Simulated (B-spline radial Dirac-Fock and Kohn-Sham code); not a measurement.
**5p1/2 photoionisation of Pa³⁺ near threshold**

System: protactinium as Pa³⁺ in the configuration 1s2 2s2 2p6 3s2 3p6 3d10 4s2 4p6 4d10 4f14 5s2 5p6 5d10 5f2 6s2 6p6. The computed 5p1/2 threshold is 276.9 eV; without correlation, outer thresholds are uncertain by 1 to 2 eV. With an open shell the threshold is an average over the terms of the final ion.

The run's input, task.json:

```json
{"items": [{
  "Z": 91,
  "q": 3,
  "cfg": [[1, 0, 2], [2, 0, 2], [2, 1, 6], [3, 0, 2], [3, 1, 6], [3, 2, 10], [4, 0, 2], [4, 1, 6], [4, 2, 10], [4, 3, 14], [5, 0, 2], [5, 1, 6], [5, 2, 10], [5, 3, 2], [6, 0, 2], [6, 1, 6]],
  "A": 231,
  "rrms": 5.6995,
  "do": ["binding", "quiet", "photo", "scan"],
  "hv": [40.81, 80, 400, 413.0, 1000, 1070.0, 2160.0, 6140.0, 13000.0, 17479.3, 30000, 41000.0, 100000, 120000.0, 134000.0, 200000]
}]}
```

Run with: `python xray_run.py task.json out`

Model: independent-particle photoionisation in a Dirac-Hartree-Slater potential with a Latter tail, all multipoles, thresholds from Dirac-Fock ΔSCF. Program: an atomic code on a B-spline grid. Interchannel coupling and autoionising resonances are not included, so magnitudes near threshold are approximate.

Question: How do σ and β run from threshold to 400 eV kinetic energy?

Answer: The cross section shows no minimum in this range. It is largest at the lowest energy, 0.122 Mb. β ranges from -0.06 (at 204.6 eV) to 1.52.

| kinetic energy (eV) | σ (Mb) | β |
| --- | --- | --- |
| 1.5 | 0.122 | 1.52 |
| 1.9 | 0.121 | 1.51 |
| 2.3 | 0.121 | 1.51 |
| 2.9 | 0.120 | 1.49 |
| 3.7 | 0.119 | 1.48 |
| 4.6 | 0.117 | 1.46 |
| 5.7 | 0.116 | 1.44 |
| 7.2 | 0.114 | 1.41 |
| 9.0 | 0.111 | 1.37 |
| 11.2 | 0.108 | 1.33 |
| 14.0 | 0.104 | 1.28 |
| 17.5 | 0.100 | 1.21 |
| 21.9 | 0.0953 | 1.14 |
| 27.4 | 0.0896 | 1.04 |
| 34.2 | 0.0832 | 0.94 |
| 42.8 | 0.0762 | 0.81 |
| 53.5 | 0.0688 | 0.67 |
| 66.9 | 0.0611 | 0.50 |
| 83.7 | 0.0538 | 0.33 |
| 104.7 | 0.0468 | 0.17 |
| 130.9 | 0.0404 | 0.04 |
| 163.6 | 0.0347 | -0.05 |
| 204.6 | 0.0298 | -0.06 |
| 255.8 | 0.0259 | 0.02 |
| 319.9 | 0.0227 | 0.18 |
| 400.0 | 0.0200 | 0.40 |
